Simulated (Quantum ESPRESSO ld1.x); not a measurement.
Species: Bk84+. Configuration: [Ne] 3s2 3p1.

Calculated with ld1.x of Quantum ESPRESSO 7.5: scalar-relativistic Kohn-Sham, HCTH/120, spin-unpolarised, spherical densities, point nucleus.

Energy parts (hartree):
part                      energy
total                 -21982.452
kinetic                28267.416
electron-nucleus      -51489.651
Hartree                 1456.387
exchange-correlation    -216.604

Orbitals (lengths in bohr, moments of r in powers of bohr; r(max) is where P^2 peaks):
orbital  occ.  eigenvalue (hartree)      <r^2>  <1/r>    r(max)
1s          2              -5177.55  0.0002236  136.2  0.007334
2s          2              -1228.93   0.003247  32.45   0.04412
2p          6              -1056.45   0.002968  26.17   0.03825
3s          2              -497.581    0.01856  12.79    0.1207
3p          1              -448.006    0.01952  11.03    0.1229
3d          0              -417.719    0.01543  10.18   0.09845
4s          0              -264.793    0.06423  6.681    0.2412
4p          0              -244.775    0.06897  5.981    0.2504
4f          0              -226.653    0.04764  5.461    0.1831

The highest occupied level is 3p at -12190.9 eV. Summed over all electrons, <r^2> = 0.08139 bohr^2, which gives a Langevin (diamagnetic) susceptibility term of -0.0645 x 10^-6 cm^3/mol.

Run on one thread of a shared host, so times are rough (Intel(R) Xeon(R) Processor @ 2.60GHz): 0.64 s of CPU time, 0.66 s wall, 30 iterations on 2149 mesh points.
